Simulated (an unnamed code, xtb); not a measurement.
PBE-D3(BJ) against CCSD(T) for SbH3, multiplicity 1. Each level is taken at its own relaxed geometries (xtb for GFN1-xTB, GFN2-xTB; the unnamed code for the rest; where no basis is named, def2-TZVP with def2 ECPs; correlated levels with the program's default frozen cores; DFT functionals carry a dispersion term only where D3 is named).

The structure compared is the lowest at CCSD(T) among those that both levels reach and that pass the checks made (modes over 15 cm⁻¹, clear bonding, no singlet with degenerate open orbitals and, where defined, T1 under 0.022 for singlets or 0.03 for open shells and <S²> within 0.1 of the pure value). Its geometry at PBE-D3(BJ):

```xyz
4

Sb     0.0000     0.0000     0.7388
H      1.4152     0.0000    -0.2463
H     -0.7076     1.2256    -0.2463
H     -0.7076    -1.2256    -0.2463
```
Charge 0, spin multiplicity 1.

```
quantity                                                                        GFN1-xTB  GFN2-xTB  HF/STO-3G     HF  PBE-D3(BJ)    MP2  CCSD(T)
------------------------------------------------------------------------------  --------  --------  ---------  -----  ----------  -----  -------
D3h saddle (trigonal planar; mode on H atoms) above the C3v minimum (kcal/mol)         -         -       43.1   47.5        46.1   43.6      [?]
mean Sb–H bond (Å)                                                                 1.690     1.684      1.644  1.696       1.724  1.687      [?]
highest mode (cm⁻¹)                                                                 1928      1679       2460   2081        1896   2077      [?]
harmonic zero-point energy (kcal/mol)                                              12.07     10.60      15.05  12.81       11.54  12.59      [?]
```

Task: Estimate the withheld CCSD(T) values from the levels shown.

Result: 
- D3h saddle (trigonal planar; mode on H atoms) above the C3v minimum (kcal/mol), CCSD(T): 45.1
- mean Sb–H bond (Å), CCSD(T): 1.700
- highest mode (cm⁻¹), CCSD(T): 1996
- harmonic zero-point energy (kcal/mol), CCSD(T): 12.16

PBE-D3(BJ) − CCSD(T): D3h saddle (trigonal planar; mode on H atoms) above the C3v minimum (kcal/mol) +0.9; mean Sb–H bond (Å) +0.024; highest mode (cm⁻¹) -101; harmonic zero-point energy (kcal/mol) -0.62.

A dash: that level gave no like point that passes the checks.

Energy differences are electronic, without zero-point terms. The ab initio and DFT runs are restricted. Only some starts were tried; other isomers or loose complexes may lie lower. Modes are matched by rank, not by symmetry. 

CCSD(T) is a level with limits of its own, so these are differences from it and not errors. Differences are taken before rounding.
HF/STO-3G: All electrons are treated without relativity.
CCSD(T): Frozen orbitals beyond the core potentials: 4.
Bonds are judged by distance (1.2 times the sum of covalent radii, 1.32 for bridging hydrogen, 1.5 where pieces are held stiffly; atoms across a flat four-ring of two O, N, S or halogen bridges, and doubly bridged s-block atoms, are not joined).
